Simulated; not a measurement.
Excited configurations of Rn+: one electron is placed in a higher orbital outside [Hg] 6p4. The ground configuration is [Hg] 6p5. Calculated with a radial shooting solver on a logarithmic mesh with Libxc functionals: scalar-relativistic Kohn-Sham, BLYP, spin-polarised, spherical densities, finite nucleus; open shells are filled with parallel spins first (spin-orbit coupling, left out, can overturn this in heavy ions); Fermi nuclear charge, rms radius 5.6915 fm. Excitation = E - E(ground); binding = E(ion) - E, where the ion is the core of charge +2; n* = 2/sqrt(2 binding) in atomic units, and the quantum defect is n - n*.

\begin{tabular}{lrrrr}
outer orbital & excitation (eV) & binding (eV) & n* & eigenvalue (eV) \\ \hline
5f & 15.614 & 4.104 & 3.642 & -2.396 \\
6d & 11.619 & 8.099 & 2.592 & -5.393 \\
6f & 16.680 & 3.038 & 4.232 & -2.159 \\
7s & 10.087 & 9.631 & 2.377 & -7.387 \\
7p & 12.933 & 6.785 & 2.832 & -5.148 \\
7d & 15.527 & 4.191 & 3.604 & -3.183 \\
7f & 17.583 & 2.135 & 5.049 & -1.622 \\
\end{tabular}

The Delta-SCF ionisation energy is 19.718 eV (NIST Atomic Spectra Database: 19.0 eV, theoretical). Self-interaction in the functional shifts the binding energies and quantum defects, so they are the method's values and not measured ones. Open shells are spherical and high-spin; term and fine-structure splittings are not resolved. Spin-orbit splitting is averaged out at the scalar-relativistic level.

Time and hardware: 9 timed runs behind this needed 0.29 to 0.71 s of wall time each (median 0.31 s), on one thread (processor not recorded).
